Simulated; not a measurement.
Reaction (redistribution): `[CH3][Sb]([CH3])[SiH3]` + `S[CH2][ZnH]` → `[CH3][Sb]([SiH3])[SH]` + `C[CH2][ZnH]`

Calculated with an electronic-structure code (gas phase, PBE0-D4/def2-TZVP geometries, no zero-point term in ΔE). CBS: MP2 limit from def2 TZ/QZ plus the TZ coupled-cluster correction, frozen cores. Functionals use def2-TZVPP. B3LYP here is the variant with VWN-RPA as its local correlation; programs differ in this. def2 core potentials past Kr. For Sb outer-core shells are correlated without core-valence functions, which leaves a few kJ/mol of doubt a bond. Scalar relativity is left out up to krypton. One conformer a species, not always the lowest.

```csv
level,ΔE (kcal/mol)
PBE,-17.5
B3LYP,-17.9
MP2/def2-TZVPP,-16.2
SCS-MP2/def2-QZVPP,-16.6
```

(1) What does CCSD(T)/CBS give? (Estimate.)

Largest T1 diagnostic among the species: 0.014.

Answers

(1) The calculation gave: -16.5 kcal/mol. The listed levels differ from it by -1.0, -1.4, 0.3, -0.1 kcal/mol.

In def2-TZVPP, CCSD(T) changes the Hartree–Fock value by +2.0 kcal/mol (the triples alone add +0.2 kcal/mol) and MP2 by +1.8 kcal/mol.

Wall times of runs on species here (7 to 13 atoms): PBE0-D4/def2-TZVPP single point (4 runs), 2 to 6.5 s each on 2 to 4 threads; CCSD(T)/def2-TZVPP single point (2 runs), 3.8 to 9.3 min each on 4 threads. They ran on Arm Neoverse V1 or Arm Neoverse V2 (where recorded). Some hosts were shared, so the times are rough. The program was a development build.
